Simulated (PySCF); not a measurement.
Geometries of 2 isomers of C4H9O3 (doublet state), from PBE0-D3(BJ)/def2-SVP geometry optimisation, gas phase in PySCF 2.14.0. One conformer each, no zero-point energy, no frequencies.

Problem. Which is lower in electronic energy at this level?
A.
```xyz
16
angstrom
C      2.218    0.938   -0.331
O      0.859    0.631   -0.432
C      0.567   -0.742   -0.281
C     -0.935   -0.932   -0.323
C     -1.641   -0.141    0.732
O     -2.926   -0.530    0.943
O     -1.515    1.215    0.675
H      2.807    0.420   -1.110
H      2.332    2.022   -0.468
H      2.630    0.657    0.657
H      0.967   -1.104    0.687
H      1.058   -1.320   -1.088
H     -1.313   -0.649   -1.328
H     -1.166   -1.998   -0.181
H     -3.343    0.161    1.472
H     -0.611    1.388    0.352
```
B.
```xyz
16
angstrom
C     -2.477    0.291    0.442
O     -1.370    1.132    0.561
C     -0.273    0.779   -0.227
C      0.503   -0.398    0.349
C      1.772   -0.708   -0.496
O      2.393   -1.733    0.051
O      2.539    0.449   -0.665
H     -2.814    0.204   -0.610
H     -2.289   -0.730    0.825
H     -3.293    0.730    1.034
H     -0.591    0.548   -1.266
H      0.392    1.653   -0.272
H     -0.103   -1.315    0.387
H      0.829   -0.158    1.373
H      1.397   -1.016   -1.509
H      3.371    0.288   -0.203
```

Solution. A. That is `COCC[C](O)O` [radical], 16.6 kcal/mol below the other.

| SMILES | atoms numbered as above | E (Eh) | relative (kcal/mol) | relative (kJ/mol) | dipole (D) | ⟨S²⟩ |
| --- | --- | --- | --- | --- | --- | --- |
| COCC[C](O)O | [CH3:1][O:2][CH2:3][CH2:4][C:5]([OH:6])[OH:7] | -382.74978 | 0.0 | 0.0 | 2.65 | 0.753 |
| COCC[C@H]([O])O | [CH3:1][O:2][CH2:3][CH2:4][C@H:5]([O:6])[OH:7] | -382.72335 | 16.6 | 69.4 | 1.15 | 0.755 |

Of two timed runs behind this (PBE0-D3(BJ)/def2-SVP geometry optimisation; inputs of 16 atoms), the shorter needed 1.7 min of wall time and the longer 2 min, on one thread (processor not recorded).
